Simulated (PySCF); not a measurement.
Order these species by their calculated properties.

Each SMILES stands for a single optimised conformer of the isolated species (atoms past krypton carry core potentials, spin–orbit coupling is left out); the electronic structure was computed with PySCF and density fitting.

Dipoles, sizes and rotational constants follow the conformer. The torsions of the flexible species, by atom-mapped SMILES:
- `[CH3:1][C:2]([CH3:3])=[N:4][CH:5]1[CH2:6][CH2:7]1`: C2–N4–C5–C6 147°
- `[CH3:1][CH2:2][CH2:3][CH2:4][C:5](=[O:6])[Cl:7]`: C1–C2–C3–C4 179°, C2–C3–C4–C5 180°, C3–C4–C5–O6 -1°
- `[CH3:1][C:2]([CH3:3])([CH3:4])[C:5](=[O:6])[Cl:7]`: C1–C2–C5–O6 2°
- `[CH2:1]=[CH:2][CH2:3][c:4]1[cH:5][n:6][s:7][cH:8]1`: C1–C2–C3–C4 119°, C2–C3–C4–C5 -54°
- `[CH3:1][O:2][S:3]([CH3:4])(=[O:5])=[O:6]`: C1–O2–S3–C4 -175°
- `[F:1][CH2:2][C:3]1=[CH:4][CH:5]=[CH:6][BH:7][CH:8]=[CH:9]1`: F1–C2–C3–C4 2°
- `[SH:1][c:2]1[cH:3][cH:4][cH:5][c:6]2[c:7]1[CH:8]=[CH:9][SiH2:10]2`: H–S1–C2–C3 -1°
- `[Cl:1][CH2:2][CH2:3][O:4][CH:5]1[CH2:6][CH2:7]1`: Cl1–C2–C3–O4 177°, C2–C3–O4–C5 77°, C3–O4–C5–C6 -166°

The conformers of `C1C[C@H]2CC[C@@H]1N2` aren't listed.

Problem. Rank by HOMO energy, lowest first (CAM-B3LYP/def2-SVPD at PBE0-D3(BJ)/def2-SVP geometries).
A. `CC(C)(C)C(=O)Cl`
B. `BC(B)C#C`
C. `C(C(=O)Cl)CCC`
D. `CC(C)=NC1CC1`
E. `[PH3]->[Zr](<-[PH3])([Br])([Br])([Br])[Br]`

Solution. C (-10.01 eV), A (-9.81 eV), E (-9.08 eV), B (-8.91 eV), D (-8.34 eV).

Problem. By how much do the two ends of that ranking differ?

Solution. By 1.67 eV, between `CC(C)=NC1CC1` and `CCCCC(=O)Cl`.

Problem. Rank by static isotropic polarisability, highest first (CAM-B3LYP/def2-SVPD at PBE0-D3(BJ)/def2-SVP geometries).
A. `CC(C)=NC1CC1`
B. `c1sncc1CC=C`
C. `C1=C[O][AlH2-][O+]=C1`
D. `BC(B)C#C`

Solution. B (94.4 au), A (82.2 au), C (68.5 au), D (63.1 au).

Problem. By how much do the two ends of that ranking differ?

Solution. By 31.3 au, between `C=CCc1cnsc1` and `BC(B)C#C`.

Problem. Rank by smallest rotational constant, lowest first (PBE0-D3(BJ)/def2-SVP).
A. `CCCCC(=O)Cl`
B. `BC(B)C#C`
C. `c1(cccc2[SiH2]C=Cc12)S`
D. `C1=C[O][AlH2-][O+]=C1`
E. `CC(C)(C)C(=O)Cl`
F. `FCC1=CC=CBC=C1`
G. `COS(C)(=O)=O`
H. `[PH3]->[Zr](<-[PH3])([Br])([Br])([Br])[Br]`

Solution. H (0.268 GHz), C (0.561 GHz), A (0.706 GHz), F (0.851 GHz), E (1.439 GHz), D (2.006 GHz), G (2.513 GHz), B (2.860 GHz).

Problem. Rank by vertical ionisation energy, highest first (ΔSCF B3LYP/def2-SVPD at PBE0-D3(BJ)/def2-SVP geometries).
A. `c1ccc2[SiH2]C=Cc2c1S`
B. `[C@H]12N[C@@H](CC2)CC1`
C. `C1CC1OCCCl`
D. `CS(=O)(=O)OC`

Solution. D (10.72 eV), C (9.27 eV), B (8.89 eV), A (7.87 eV).

Problem. Rank by lowest triplet excitation (Tamm–Dancoff), lowest first (TDA B3LYP/def2-SVPD at PBE0-D3(BJ)/def2-SVP geometries).
A. `C1C[C@H]2CC[C@@H]1N2`
B. `C1(CC1)OCCCl`
C. `Sc1cccc2c1C=C[SiH2]2`
D. `COS(C)(=O)=O`

Solution. C (2.85 eV), A (5.74 eV), B (6.21 eV), D (7.08 eV).

Problem. Give the two extremes of that set in kJ/mol.

Solution. `Sc1cccc2c1C=C[SiH2]2`: 275 kJ/mol; `COS(C)(=O)=O`: 683 kJ/mol.

Problem. Rank by dipole moment, lowest first (CAM-B3LYP/def2-SVPD at PBE0-D3(BJ)/def2-SVP geometries).
A. `C(CC)CC(Cl)=O`
B. `[O+]1[AlH2-][O]C=CC=1`
C. `CC(C)=NC1CC1`
D. `C=CCc1cnsc1`
E. `[PH3]->[Zr](<-[PH3])([Br])([Br])([Br])[Br]`
F. `BC(B)C#C`

Solution. F (0.67 D), C (1.86 D), D (2.80 D), A (3.13 D), B (4.39 D), E (5.76 D).

Wall times: TDDFT CAM-B3LYP/def2-SVPD (7 runs, 11 to 18 atoms), 37 s to 17 min each; PBE0-D3(BJ)/def2-SVP geometry optimisation (8 runs, 11 to 18 atoms), 22 s to 20 min each; TDDFT B3LYP/def2-SVPD (4 runs, 12 to 18 atoms), 66 s to 18 min each. They ran on one thread of various AMD EPYC, Arm Neoverse and Intel Xeon processors (where recorded). This isn't a like-for-like benchmark. Some hosts were shared with other jobs.
